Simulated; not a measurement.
Reactions of CH$_{9}$BSi$_{2}$, SMILES `B[SiH2]C[SiH3]`.

Isolated molecules relaxed with PBE0-D4/def2-TZVP; ΔE leaves out vibrations. CBS: MP2 limit from def2 TZ/QZ plus the TZ coupled-cluster correction, frozen cores. This one scheme is used for every species. One conformer a species, not always the lowest. Close contacts that the SMILES don't draw, and that count in the energies: Cl···B 2.22 Å in `B[SiH2]CCl`.

(1) Order these by ΔE at CCSD(T)/CBS, lowest first. (An estimate is asked.)
A. `B[SiH2]C[SiH3]` + `CCO` → `CCO[SiH3]` + `B[SiH2]C`
B. `B[SiH2]C[SiH3]` + HCl → `B[SiH2]CCl` + SiH₄
C. `B[SiH2]C[SiH3]` + `C=N` → `B[SiH2]N=C` + `C[SiH3]`

Largest T1 diagnostic: 0.013, for `B[SiH2]N=C`.

## Answers

(1) A (-84.8 kJ/mol), C (-31.4 kJ/mol), B (+75.4 kJ/mol).

Wall times of runs on species here: PBE0-D4/def2-TZVP vibrational analysis (9 runs), 1.5 s to 2.9 min each. They ran on 2 to 4 threads of various AMD EPYC and Arm Neoverse processors (where recorded). Some shared hosts; development build.
